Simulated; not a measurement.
The polonium ion Po72+, 12 electrons, occupied as [Ne] 3s2.

Calculated with a radial shooting solver on a logarithmic mesh with Libxc functionals: Dirac Kohn-Sham, PBE, spin-unpolarised, spherical densities, finite nucleus; Fermi nuclear charge, rms radius 5.5628 fm.

Energy parts (eV):
part                      energy
total                 -420068.94
kinetic                515584.29
electron-nucleus      -961541.48
Hartree                 30625.04
exchange-correlation    -4736.79

Orbitals (lengths in bohr, moments of r in powers of bohr; <r^-3> diverges for s and p1/2):
orbital	occ.	eigenvalue (eV)	<r^2>	<r^-3>	<1/r>
1s1/2	2	-99818.77	0.0003352	-	105.2
2s1/2	2	-23192.77	0.004878	-	26.50
2p1/2	2	-22649.12	0.003404	-	26.40
2p3/2	4	-20117.67	0.004509	26340	20.82
3s1/2	2	-9513.904	0.02743	-	10.64

The highest occupied level is 3s1/2 at -9513.9 eV. Summed over all electrons, <r^2> = 0.09014 bohr^2, which gives a Langevin (diamagnetic) susceptibility term of -0.0714 x 10^-6 cm^3/mol. The electron density at the nucleus is 3.208e+06 e/bohr^3.

Time and hardware: the run behind this took 0.04 s (wall time) on one thread (processor not recorded).
